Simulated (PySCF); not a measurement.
Electron correlation in Sg⁷⁴⁺ (seaborgium, charge +74)

[Ar] 3d10 4s2 4p2, high-spin 3P determinant. Computed with PySCF 2.14 in an even-tempered Gaussian basis (17 s from 14 bohr⁻², ratio 2.5; 11 p from 18 bohr⁻², ratio 2.5; 7 d from 32 bohr⁻², ratio 2.5; 4 f from 83 bohr⁻², ratio 2.7; 4 g from 120 bohr⁻², ratio 2.7), with the non-relativistic Hamiltonian (point nucleus). Frozen: [Ne]; 22 electrons correlated; the 26 highest virtual orbitals of each spin left out.

MP2 pair energies summed by pair of shells (mhartree):

```json
{"pair": "3d-3d", "energy": "-410.19", "share (%)": "37.6"}
{"pair": "3p-3d", "energy": "-213.77", "share (%)": "19.6"}
{"pair": "4s-4p", "energy": "-95.16", "share (%)": "8.7"}
{"pair": "3d-4p", "energy": "-64.61", "share (%)": "5.9"}
{"pair": "3d-4s", "energy": "-64.34", "share (%)": "5.9"}
{"pair": "3p-3p", "energy": "-58.04", "share (%)": "5.3"}
{"pair": "4s-4s", "energy": "-45.17", "share (%)": "4.1"}
{"pair": "3s-3d", "energy": "-42.37", "share (%)": "3.9"}
{"pair": "3s-3p", "energy": "-25.80", "share (%)": "2.4"}
{"pair": "3p-4s", "energy": "-22.80", "share (%)": "2.1"}
{"pair": "3p-4p", "energy": "-20.67", "share (%)": "1.9"}
{"pair": "4p-4p", "energy": "-13.90", "share (%)": "1.3"}
{"pair": "3s-3s", "energy": "-4.42", "share (%)": "0.4"}
{"pair": "3s-4p", "energy": "-4.27", "share (%)": "0.4"}
{"pair": "3s-4s", "energy": "-4.10", "share (%)": "0.4"}
```

Total MP2 correlation energy: -1089.6 mhartree.

At this charge a non-relativistic calculation is a model, useful for the Z dependence of the correlation energy.

Spin-orbit coupling is strong in this species, so the high-spin LS determinant is a model state.
